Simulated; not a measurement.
The numbers below are computed, except where a source is named.
Species: Pm. Configuration: [Xe] 4f5 6s2. Level of theory: scalar-relativistic Kohn-Sham, PBE, spin-polarised, spherical densities, finite nucleus; open shells are filled with parallel spins first (spin-orbit coupling, left out, can overturn this in heavy ions); Fermi nuclear charge, rms radius 4.962 fm (a radial shooting solver on a logarithmic mesh with Libxc functionals).

Local quantities along the radius. ELF = 1/(1 + alpha^2) is the electron localisation function; alpha = (tau - tau_W)/tau_unif compares the Pauli kinetic energy density with that of the uniform gas (summed over spins); 4 pi r^2 rho is in e/bohr; r v_xc is r times the local exchange-correlation potential of spin up (hartree bohr). tau is taken from the large components.

r (bohr)    ELF    alpha  4 pi r^2 rho    r v_xc
0.001122  0.999  0.02403         4.108   -0.1183
0.001307  0.999  0.02437         5.273   -0.1260
0.001533  0.999  0.02494         6.831   -0.1360
0.001785  0.999  0.02573         8.695   -0.1473
0.002078  0.999  0.02682         11.01   -0.1606
0.002439  0.999  0.02835         14.03   -0.1767
0.002839  0.999  0.03028         17.54   -0.1941
0.003332  0.999  0.03295         21.99   -0.2148
0.003879  0.999  0.03630         27.00   -0.2366
0.004552  0.998  0.04098         33.11   -0.2620
0.005299  0.998  0.04696         39.67   -0.2881
0.006169  0.997  0.05507         46.83   -0.3160
0.007239  0.996  0.06700         54.75   -0.3469
0.008428  0.993  0.08321         62.24   -0.3769
0.00989   0.988   0.1083         69.52   -0.4085
0.01151   0.980   0.1444         75.22   -0.4374
0.0134    0.962   0.2001         79.14   -0.4641
0.01573   0.921   0.2936         80.84   -0.4884
0.01831   0.840   0.4357         80.05   -0.5071
0.02149   0.692   0.6671         77.22   -0.5222
0.02502   0.515   0.9697         73.81   -0.5328
0.02912   0.378    1.284         71.41   -0.5422
0.03418   0.324    1.443         71.99   -0.5605
0.03979   0.366    1.317         76.76   -0.6042
0.04669   0.492    1.016         85.93   -0.6812
0.05436   0.632   0.7628         96.29   -0.7629
0.06379   0.727   0.6127         104.8   -0.8364
0.07426   0.743   0.5880         106.6   -0.8831
0.08645   0.676   0.6919         101.1   -0.9027
0.1014    0.513   0.9739         90.28   -0.8976
0.1181    0.365    1.318         81.36   -0.8867
0.1386    0.349    1.367         79.53   -0.9220
0.1613    0.481    1.039         85.42    -1.033
0.1878    0.655   0.7262         92.33    -1.150
0.2204    0.747   0.5819         90.87    -1.219
0.2566    0.716   0.6304         77.15    -1.205
0.3011    0.496    1.009         55.87    -1.115
0.3506    0.244    1.759         40.40    -1.006
0.4114    0.259    1.693         36.28    -1.052
0.4789    0.526   0.9496         40.35    -1.231
0.5575    0.716   0.6304         43.16    -1.355
0.6543    0.726   0.6148         38.79    -1.385
0.7617    0.609   0.8016         29.43    -1.324
0.8939    0.407    1.206         19.75    -1.215
1.041     0.308    1.498         13.94    -1.139
1.211     0.381    1.275         11.06    -1.137
1.422     0.558   0.8896         9.144    -1.151
1.655     0.644   0.7440         7.105    -1.121
1.942     0.579   0.8519         4.737    -1.026
2.261     0.375    1.292         2.841   -0.8972
2.632     0.172    2.191         1.625   -0.7786
3.089     0.114    2.788         1.001   -0.6944
3.596     0.217    1.897        0.7541   -0.7045
4.22      0.597   0.8218        0.6007   -0.7330
4.912     0.887   0.3565        0.4442   -0.7101
5.765     0.968   0.1823        0.2704   -0.6134
6.711     0.983   0.1309        0.1386   -0.5169
7.813     0.984   0.1284       0.05808   -0.4487
9.169     0.971   0.1713       0.01816   -0.3629
10.67     0.920   0.2956      0.004576   -0.2562
12.53     0.672   0.6985     0.0007735   -0.1516
14.58     0.185    2.096     0.0001016  -0.08048

On this mesh the ELF has minima near r = 0.034, 0.14, 0.35, 1.0, 3.1 bohr, which separate the shells, and maxima near 0.074 (0.74), 0.22 (0.75), 0.65 (0.73), 1.7 (0.64), 7.8 (0.98).

Timing: the calculation behind this took 0.26 s (wall time) on one thread (processor not recorded).
